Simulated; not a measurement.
A nudged elastic band was laid between two geometries of H7NOSi3 (12 atoms, charge 0, multiplicity 1).

Theory: RKS B3LYP-D4/6-31G* in the program.

| Property | Result |
| --- | --- |
| movable images | 7 |
| climbing image | yes |
| spring | 5.0 eV/Å² |
| optimiser | quadratic models (default) |
| start path | through a guess of the saddle point |
| force threshold | 0.05 eV/Å |
| iteration limit | 60 |
| end points | relaxed |

Initial state:

```xyz
12
Properties=species:S:1:pos:R:3
N -2.158 0.642 0.405
Si -0.648 -0.180 0.652
Si 1.534 0.749 0.427
O 1.845 -0.366 -0.816
Si 0.441 -1.244 -1.163
H -2.664 0.990 1.211
H -2.268 1.269 -0.384
H -0.824 -1.006 1.880
H 1.648 2.150 -0.075
H 2.530 0.584 1.524
H 0.707 -2.708 -1.095
H -0.067 -0.937 -2.532
```

Final state:

```xyz
12
Properties=species:S:1:pos:R:3
N -2.023 0.890 0.596
Si -0.629 -0.144 0.678
Si 1.544 0.754 0.388
O 1.835 -0.385 -0.829
Si 0.419 -1.269 -1.142
H -2.929 0.508 0.842
H -2.110 1.559 -0.159
H -0.821 -1.003 1.881
H 1.640 2.147 -0.138
H 2.540 0.615 1.487
H 0.698 -2.731 -1.051
H -0.086 -0.995 -2.519
```

(1) Which bonds break or form, and what moves?

(2) What energy profile does the band end with?

(3) What is the geometry of the highest image?

(4) What are the harmonic wavenumbers there?

The band took 15 iterations and about 10 core-minutes.

Answers

(1) No bond is made or broken. The height of N1 over the plane of its neighbours goes from 0.23 to -0.23 Å. The two ends are copies of one structure, up to a mirror image or an exchange of like atoms.

(2) The forces met the threshold. The highest image is number 5 of 0 to 8, 0.3 kcal/mol above the ends, which have the same energy within 2 meV. A vibrational analysis at the climbing image gives one clearly imaginary mode, 224i cm⁻¹: a first-order saddle point.

```tsv
image	path coordinate (Å)	energy (kcal/mol)	height of N1 over the plane of its neighbours (Å)
0	0.00	0.0	0.23
1	0.11	0.0	0.22
2	0.21	0.0	0.21
3	0.32	0.1	0.17
4	0.42	0.2	0.10
5	0.53	0.3	0.00
6	0.70	0.2	-0.14
7	0.86	0.0	-0.20
8	1.03	0.0	-0.23
```

(3) 
```xyz
12
Properties=species:S:1:pos:R:3:forces:R:3
N -2.087 0.785 0.476 0.01 0.00 -0.01
Si -0.638 -0.138 0.635 0.00 0.01 0.00
Si 1.555 0.749 0.401 0.00 0.00 0.00
O 1.862 -0.412 -0.794 0.00 0.00 0.00
Si 0.443 -1.265 -1.159 0.00 0.00 0.00
H -2.855 0.705 1.126 0.00 0.00 0.00
H -2.259 1.453 -0.261 0.00 0.00 0.00
H -0.830 -0.975 1.854 0.00 0.00 0.00
H 1.687 2.133 -0.144 0.00 0.00 0.00
H 2.534 0.611 1.517 0.00 0.00 0.00
H 0.687 -2.733 -1.073 0.00 0.00 0.00
H -0.024 -0.968 -2.545 0.00 0.00 0.00
```

(4) 224i, 92, 160, 170, 258, 348, 376, 415, 423, 502, 636, 687, 700, 703, 711, 745, 861, 902, 914, 944, 964, 994, 1613, 2208, 2214, 2218, 2224, 2230, 3601, 3701 cm⁻¹.

Run time: 5.2 min on 2 threads of Arm Neoverse V2, on a shared host, peak memory 0.23 GiB.
